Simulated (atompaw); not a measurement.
**Cutoff test, antimony, PAW (atompaw)**

Sb, PAW, made with atompaw 4.2.0.5 (PBEsol, scalar-relativistic). Core [Kr], reference 4d10 5s2 5p3. Waves: 5s (bound): rc 2.70 bohr; 5s channel at 4.45 Ry: rc 2.70 bohr; 5p (bound): rc 2.70 bohr; 5p channel at 0.25 Ry: rc 2.70 bohr; 4d (bound): rc 0.85 bohr; 4d channel at -1 Ry: rc 0.85 bohr. Local part: bessel scheme, radius 1.80 bohr. Core correction: smooth core density matched at 1.90 bohr. Augmentation charge: sinc compensation charge, radius 2.15 bohr; PAW radius 2.70 bohr; waves and projectors: custom rrkj vanderbiltortho.

The pseudo-atom Hamiltonian at the reference potential is diagonalised in spherical Bessel functions j_l(qr) that vanish at 20 bohr, with q² up to the cutoff. All-electron valence levels (Ry): 5s -0.9464, 5p -0.3561, 4d -2.4585.

Question: How do the lowest levels (Ry) of each channel move with the cutoff, and are there ghosts?

Answer:

```
cutoff (Ry)     s #1     p #1     d #1    f #1    f #2  Σ f·Δε (mRy)
          8  -0.9464  -0.3554  -0.0768  0.1099  0.2325       23821.4
         18  -0.9464  -0.3561  -0.7101  0.1099  0.2325       17486.5
         35  -0.9464  -0.3561  -1.5500  0.1099  0.2325        9087.4
         55  -0.9464  -0.3561  -2.1643  0.1099  0.2325        2943.8
         90  -0.9464  -0.3561  -2.4236  0.1099  0.2325         350.8
        140  -0.9464  -0.3561  -2.4574  0.1099  0.2325          12.9
        230  -0.9464  -0.3561  -2.4585  0.1099  0.2325           2.7
        400  -0.9464  -0.3561  -2.4587  0.1099  0.2325           0.0
```

Result: no extra level below or beside the all-electron valence levels (s, p, d, f tested); 10 mRy is reached at 160 Ry and 1 mRy at 300 Ry.

Run time: the atompaw run behind this took 3 s of wall time on one thread (processor not recorded).
